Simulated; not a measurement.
Reactions of `C[SiH2]S[SiH2]Cl`.

Calculated with an electronic-structure code (gas phase, PBE0-D4/def2-TZVP geometries, no zero-point term in ΔE). CBS: MP2 limit from def2 TZ/QZ plus the TZ coupled-cluster correction, frozen cores. This one scheme is used for every species, atoms too. Functionals use def2-TZVPP. No spin–orbit coupling; open shells (•) take unrestricted orbitals. Spin–orbit coupling would lower the free atoms: a little for C, Cl, S, Si. def2 core potentials past Kr. Bonds to Ga, Se, Sn are less sure, by a few kJ/mol each and by 10 to 20 or more in all where they break to atoms, as the def2 sets lack core-valence functions. Scalar relativity is left out up to krypton. Each species was taken in one conformer, which may not be the lowest.

```
                                                                               reaction  CCSD(T)/CBS(def2) (kJ/mol)
                                     `C[SiH2]S[SiH2]Cl` → `[CH3]`• + `[SiH2]S[SiH2]Cl`•                           ?
                                 `C[SiH2]S[SiH2]Cl` + CH₃OH → `CO[SiH2]S[SiH2]Cl` + CH₄                        -103
                                               `C[SiH2]S[SiH2]Cl` → `C[SiH](S)[SiH2]Cl`                          64
                 `C[SiH2]S[SiH2]Cl` + `[NH2][SnH3]` → `C[SiH2][NH][SnH3]` + `S[SiH2]Cl`                           2
                                    `C[SiH2]S[SiH2]Cl` + H₂O → `O[SiH2]S[SiH2]Cl` + CH₄                        -102
                                `C[SiH2]S[SiH2]Cl` + `CBS` → `CBS[SiH2]C` + `S[SiH2]Cl`                           ?
                                            `C[SiH2]S[SiH2]Cl` → `S[SiH2]Cl` + `C[SiH]`                         301
             `C[SiH2]S[SiH2]Cl` + `[F][GaH][SeH]` → `C[Se][GaH][F]` + `[SiH3]S[SiH2]Cl`                           ?
`C[SiH2]S[SiH2]Cl` + `C[CH2][Al]([CH3])[OH]` → `C[SiH2][Al]([CH3])[OH]` + `CCS[SiH2]Cl`                          98
                                      `C[SiH2]S[SiH2]Cl` → C• + Cl• + 7 H• + S• + 2 Si•                        3997
```

**Question.** Fill in the missing values. (Estimate.)

**Answer.** The program gave: `C[SiH2]S[SiH2]Cl` → `[CH3]`• + `[SiH2]S[SiH2]Cl`•: +389.1 kJ/mol; `C[SiH2]S[SiH2]Cl` + `CBS` → `CBS[SiH2]C` + `S[SiH2]Cl`: +8.7 kJ/mol; `C[SiH2]S[SiH2]Cl` + `[F][GaH][SeH]` → `C[Se][GaH][F]` + `[SiH3]S[SiH2]Cl`: +49.3 kJ/mol.

Largest T1 diagnostic: 0.014, for `[SiH2]S[SiH2]Cl`•.

Wall times of runs on species here (3 to 14 atoms): PBE0-D4/def2-TZVPP single point (21 runs), 0.2 to 7 s each on 2 to 4 threads, plus one NVIDIA H100 GPU for one of the runs; CCSD(T)/def2-TZVPP single point (21 runs), 0.3 s to 12 min each on 2 to 4 threads, plus one NVIDIA H100 GPU for 3 of the runs; PBE0-D4/def2-TZVP relaxation (21 runs), 0.8 s to 2.7 min each on 2 to 4 threads, plus one NVIDIA H100 GPU for 2 of the runs; PBE0-D4/def2-TZVP vibrational analysis (14 runs), 0.8 s to 4.7 min each on 2 to 4 threads. They ran on various AMD EPYC, Arm Neoverse and Intel Xeon processors (where recorded). Some hosts and some GPUs were shared with other jobs. The program was a development build.
